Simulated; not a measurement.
Species: the uranium ion U85+. Configuration: [He] 2s2 2p3. All-electron calculation, Dirac Kohn-Sham, relativistic LDA (MacDonald-Vosko exchange, VWN5 correlation), spin-unpolarised, spherical densities, finite nucleus; open shells fill j = l - 1/2 first; Fermi nuclear charge, rms radius 5.8571 fm. Program: a radial shooting solver on a logarithmic mesh with Libxc functionals.

Unscreened Slater integrals over Kohn-Sham orbitals (cm^-1). Large and small components are both included.

\begin{tabular}{lr}
integral & value \\ \hline
F0(2p3/2,2p3/2) & 3685500 \\
F2(2p3/2,2p3/2) & 1755900 \\
F0(2p3/2,2p1/2) & 4022100 \\
G2(2p3/2,2p1/2) & 1658300 \\
F0(2p3/2,2s1/2) & 3610900 \\
G1(2p3/2,2s1/2) & 2037400 \\
F0(2p3/2,1s1/2) & 5017400 \\
G1(2p3/2,1s1/2) & 824450 \\
F0(2p1/2,2p1/2) & 4513200 \\
F0(2p1/2,2s1/2) & 3940200 \\
G1(2p1/2,2s1/2) & 1927700 \\
F0(2p1/2,1s1/2) & 6340400 \\
G1(2p1/2,1s1/2) & 1016400 \\
F0(2s1/2,2s1/2) & 3605300 \\
F0(2s1/2,1s1/2) & 5305100 \\
G0(2s1/2,1s1/2) & 714400 \\
F0(1s1/2,1s1/2) & 1.5379e+07 \\
\end{tabular}

The run behind this took 0.04 s (wall time) on one thread (processor not recorded).
